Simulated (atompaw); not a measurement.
**Scattering properties, PAW (atompaw) potential for Co**

- Element: cobalt
- Generator: atompaw 4.2.0.5
- Type: PAW
- Functional: PBE
- Relativity: non-relativistic
- Frozen core: [Ar]
- Valence charge: 9
- Reference configuration: 3d7 4s2 4p0
- Partial waves: 4s (bound); 4s channel at 4 Ry; 4p (bound, empty); 4p channel at 4.4 Ry; 3d (bound); 3d channel at 4.45 Ry
- Local potential: troulliermartins scheme with l = 3 at 0 Ry, radius 2.85 bohr
- Core correction: smooth core density matched at 2.00 bohr
- Augmentation charge: sinc compensation charge, radius 2.35 bohr; PAW radius 3.00 bohr; waves and projectors: bloechl

The phase is arctan(r·u′/u) with u = r·R(r), unwrapped; energies in Ry, scanned from -3 to 5 Ry. A pole is an energy at which the radial function vanishes at the test radius. The pseudo phase is shifted by a multiple of π to meet the all-electron one at the reference energy, and phase errors are pseudo minus all-electron; the curves can meet again beyond the range given. Levels narrower than the energy grid can be missing from the lists of poles.

**Question.** For each channel, where are the poles, and over which energies does the pseudopotential scatter like the atom?

**Answer.**

| channel | radius (bohr) | reference energy (Ry) | poles, all-electron | poles, pseudo | unbroken range about the reference energy with phases within 0.05 rad | phase error 1 Ry above the reference energy (rad) |
| --- | --- | --- | --- | --- | --- | --- |
| s | 3.02 | -0.39 | 0.55 | 0.54 | below 2.8 | -0.003 |
| p | 3.02 | -0.10 | 1.35 | 1.34 | the whole range | -0.002 |
| d | 3.02 | -0.63 | -0.57, 2.83 | -0.57, 2.81 | below 0.5 | +0.040 |

Phases in the s channel:

```tsv
E (Ry)	all-electron	pseudo
-3.00	1.353	1.352
-2.76	1.340	1.339
-2.52	1.325	1.324
-2.28	1.306	1.305
-2.04	1.282	1.281
-1.80	1.251	1.249
-1.56	1.206	1.205
-1.32	1.139	1.137
-1.08	1.024	1.022
-0.84	0.784	0.782
-0.60	0.166	0.165
-0.36	-0.778	-0.778
-0.12	-1.228	-1.229
0.12	-1.415	-1.417
0.36	-1.516	-1.518
0.60	-1.582	-1.585
0.84	-1.633	-1.636
1.08	-1.677	-1.681
1.32	-1.720	-1.725
1.56	-1.766	-1.772
1.80	-1.821	-1.830
2.04	-1.895	-1.906
2.28	-2.003	-2.020
2.52	-2.189	-2.215
2.76	-2.557	-2.603
3.00	-3.239	-3.288
3.24	-3.872	-3.891
3.48	-4.195	-4.200
3.72	-4.359	-4.360
3.96	-4.456	-4.456
4.20	-4.519	-4.519
4.44	-4.563	-4.565
4.68	-4.597	-4.600
4.92	-4.624	-4.630
```

Cost: the atompaw run behind this needed 0.79 s on one thread (processor not recorded).
